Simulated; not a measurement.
Hs3+, configuration [Rn] 5f14 6d4 7s1 (the NIST ground configuration). Calculated with a radial shooting solver on a logarithmic mesh with Libxc functionals: scalar-relativistic Kohn-Sham, PBEsol, spin-polarised, spherical densities, finite nucleus; open shells are filled with parallel spins first (spin-orbit coupling, left out, can overturn this in heavy ions); Fermi nuclear charge, rms radius 5.97 fm (estimated from 0.836 A^(1/3) + 0.57 fm).

Local quantities along the radius. ELF = 1/(1 + alpha^2) is the electron localisation function; alpha = (tau - tau_W)/tau_unif compares the Pauli kinetic energy density with that of the uniform gas (summed over spins). tau is taken from the large components.

r (bohr)     ELF    alpha
0.0006291  1.000  0.01346
0.0008595  1.000  0.01650
0.001165   1.000  0.02087
0.001591   0.999  0.02784
0.002157   0.998  0.03911
0.002923   0.997  0.05925
0.003993   0.990   0.1002
0.005412   0.966   0.1875
0.007393   0.862   0.3999
0.01002    0.579   0.8531
0.01369    0.344    1.383
0.01855    0.425    1.164
0.02514    0.677   0.6912
0.03435    0.743   0.5875
0.04655    0.510   0.9801
0.0636     0.364    1.323
0.08619    0.639   0.7509
0.1168     0.624   0.7759
0.1596     0.333    1.415
0.2163     0.640   0.7504
0.2955     0.612   0.7967
0.4004     0.294    1.548
0.5427     0.629   0.7673
0.7414     0.541   0.9215
1.005      0.468    1.067
1.373      0.530   0.9413
1.86       0.491    1.018
2.542      0.445    1.118
3.445      0.215    1.912
4.668      0.019    7.101
6.378      0.000    79.70

On this mesh the ELF has minima near r = 0.014, 0.064, 0.16, 0.40, 1.0 bohr, which separate the shells, and maxima near 0.030 (0.75), 0.10 (0.70), 0.25 (0.71), 0.54 (0.63), 1.4 (0.53).

Time and hardware: the run behind this took 0.47 s on one thread (processor not recorded).
